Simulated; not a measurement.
`CN(C)C#CC#CC#CC#CC#CC#CC#CC#N`, 25 atoms. Hardware: 8 threads of Arm Neoverse V1 on a shared host.

Correlated methods freeze 19 core orbitals. Single mean-field runs in def2-TZVP are fitted with def2-universal-jkfit.

Q: How many basis functions does each of these runs have, and roughly what does it cost? PBE0-D4/def2-TZVP, charge 0 triplet at the geometry of the charge 0 singlet, energy; PBE0-D4/def2-TZVP, charge -1 doublet at the geometry of the charge 0 singlet, energy; r2SCAN-D4/def2-TZVP, charge 0 singlet, energy and forces, from earlier orbitals; HF/STO-3G, charge 0 singlet, energy; PBE-D4/def2-TZVP, charge 1 doublet at the geometry of the charge 0 singlet, energy, from earlier orbitals; PBE0-D4/def2-TZVP, charge 1 doublet at the geometry of the charge 0 singlet, energy; PBE-D4/def2-SVP, charge 0 singlet, energy, from earlier orbitals; PBE-D4/def2-TZVP, charge 0 triplet at the geometry of the charge 0 singlet, energy, from earlier orbitals; B3LYP-D4/6-31G, charge 0 singlet, energy; RPA@PBE/def2-SVP, charge 0 singlet, energy, from earlier orbitals; HSE06-D4/def2-TZVP, charge 0 singlet, energy, from earlier orbitals; HSE06-D4/def2-TZVP, charge -1 doublet at the geometry of the charge 0 singlet, energy, from earlier orbitals.

A: Other jobs shared the machine, so times can vary by a factor of up to 3. A dash marks memory too small to be measured apart from the calling script's.

```csv
run,functions,fitting or Cholesky vectors,wall time,peak host memory (GiB)
"HF/STO-3G, charge 0 singlet, energy",101,1404,0.95 s,–
"PBE-D4/def2-SVP, charge 0 singlet, energy, from earlier orbitals",296,3378,3 s,–
"B3LYP-D4/6-31G, charge 0 singlet, energy",183,2586,3.4 s,–
"RPA@PBE/def2-SVP, charge 0 singlet, energy, from earlier orbitals",296,3084,13 s,1.2
"r2SCAN-D4/def2-TZVP, charge 0 singlet, energy and forces, from earlier orbitals",625,1537,14 s,1.8
"PBE-D4/def2-TZVP, charge 1 doublet at the geometry of the charge 0 singlet, energy, from earlier orbitals",625,1537,16 s,2
"HSE06-D4/def2-TZVP, charge 0 singlet, energy, from earlier orbitals",625,1537,21 s,4
"PBE-D4/def2-TZVP, charge 0 triplet at the geometry of the charge 0 singlet, energy, from earlier orbitals",625,1537,34 s,2.1
"PBE0-D4/def2-TZVP, charge 1 doublet at the geometry of the charge 0 singlet, energy",625,1537,72 s,3.1
"PBE0-D4/def2-TZVP, charge -1 doublet at the geometry of the charge 0 singlet, energy",625,1537,81 s,3.1
"HSE06-D4/def2-TZVP, charge -1 doublet at the geometry of the charge 0 singlet, energy, from earlier orbitals",625,1537,85 s,5.4
"PBE0-D4/def2-TZVP, charge 0 triplet at the geometry of the charge 0 singlet, energy",625,1537,96 s,3.8
```
